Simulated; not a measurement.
Es33+, 66 electrons, occupied as [Kr] 4d10 4f14 5s2 5p4. All-electron calculation, Dirac Kohn-Sham, exchange-only PBE, spin-unpolarised, spherical densities, finite nucleus; open shells fill j = l - 1/2 first; Fermi nuclear charge, rms radius 5.85 fm (estimated from 0.836 A^(1/3) + 0.57 fm). Program: a radial shooting solver on a logarithmic mesh with Libxc functionals.

Normalised radial functions P(r) = r R(r) (large component), r in bohr:

```
   r/bohr * 5p3/2 (the largest magnitude, 1.43, reaches the edge; | marks zero)
 0.000863                             *
 0.001277                             *
  0.00189                             *
 0.002797                             |*
 0.004173                             |*
 0.006176                             | *
  0.00914                             |   *
  0.01353                             |     *
  0.02018                             |        *
  0.02986                             |         *
   0.0442                             |     *
  0.06541                         *   |
  0.09758                *            |
   0.1444                        *    |
   0.2137                             |              *
   0.3163                             |          *
   0.4681        *                    |
   0.6983  *                          |
    1.033                     *       |
    1.529                             *
```

5p3/2: eigenvalue -1112.1 eV, 3 radial nodes at r = 0.0569, 0.159, 0.367 bohr, <r> = 0.606 bohr, 90 % of the charge inside 0.847 bohr.

Time and hardware: the calculation behind this took 0.15 s of wall time on one thread (processor not recorded).
